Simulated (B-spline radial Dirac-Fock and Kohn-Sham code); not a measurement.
## Compton profile of Db³²⁺

System: dubnium as Db³²⁺, [Xe] 4f14 5d5 (predicted ground configuration).

These are calculated numbers from a radial atomic solver; the model is the impulse approximation on relativistic Hartree-Fock (Dirac-Fock) wave functions, averaged over the configuration. pz is in atomic units of momentum; subshell profiles are per electron, for a selection of subshells; open shells are spread over both j values by their weights.

| pz | J total | J 1s1/2 | J 4d5/2 | J 4f7/2 | J 5d5/2 |
| --- | --- | --- | --- | --- | --- |
| 0 | 3.636 | 0.00592 | 0.0487 | 0.0370 | 0.0937 |
| 0.4 | 3.627 | 0.00592 | 0.0487 | 0.0370 | 0.0937 |
| 0.5 | 3.621 | 0.00592 | 0.0487 | 0.0370 | 0.0937 |
| 0.6 | 3.614 | 0.00592 | 0.0487 | 0.0370 | 0.0937 |
| 0.8 | 3.596 | 0.00592 | 0.0487 | 0.0370 | 0.0937 |
| 1 | 3.573 | 0.00592 | 0.0487 | 0.0370 | 0.0937 |
| 1.2 | 3.544 | 0.00592 | 0.0487 | 0.0370 | 0.0936 |
| 1.4 | 3.509 | 0.00591 | 0.0487 | 0.0370 | 0.0935 |
| 1.6 | 3.468 | 0.00591 | 0.0487 | 0.0370 | 0.0932 |
| 1.8 | 3.421 | 0.00591 | 0.0487 | 0.0370 | 0.0928 |
| 2 | 3.367 | 0.00591 | 0.0486 | 0.0370 | 0.0921 |
| 2.5 | 3.209 | 0.00591 | 0.0486 | 0.0370 | 0.0889 |
| 3 | 3.021 | 0.00591 | 0.0484 | 0.0370 | 0.0828 |
| 4 | 2.615 | 0.00590 | 0.0476 | 0.0369 | 0.0621 |
| 5 | 2.254 | 0.00589 | 0.0455 | 0.0366 | 0.0374 |
| 7 | 1.767 | 0.00586 | 0.0369 | 0.0346 | 0.0101 |
| 10 | 1.235 | 0.00581 | 0.0188 | 0.0268 | 0.00704 |
| 15 | 0.6475 | 0.00568 | 0.00366 | 0.0118 | 0.00197 |
| 20 | 0.3801 | 0.00550 | 0.00224 | 0.00413 | 0.000617 |
| 30 | 0.1591 | 0.00504 | 0.00145 | 0.000457 | 0.000448 |
| 40 | 0.07916 | 0.00449 | 0.000506 | 5.91e-05 | 0.000165 |
| 60 | 0.02688 | 0.00335 | 5.06e-05 | 1.89e-06 | 1.68e-05 |
| 100 | 0.006865 | 0.00165 | 1.19e-06 | < 1e-6 | < 1e-6 |

J(0) = 3.636. The 5p3/2 subshell gives the largest part, 13 %.

Mean momentum ⟨p⟩ by subshell (a.u.): 1s1/2 148, 2s1/2 52.3, 2p1/2 67.0, 2p3/2 48.4, 3s1/2 25.1, 3p1/2 29.8, 3p3/2 24.3, 3d3/2 29.1, 3d5/2 27.7, 4s1/2 13.6, 4p1/2 15.4, 4p3/2 13.2, 4d3/2 14.9, 4d5/2 14.3, 4f5/2 16.0, 4f7/2 15.7, 5s1/2 7.73, 5p1/2 8.42, 5p3/2 7.54, 5d3/2 8.16, 5d5/2 7.93.
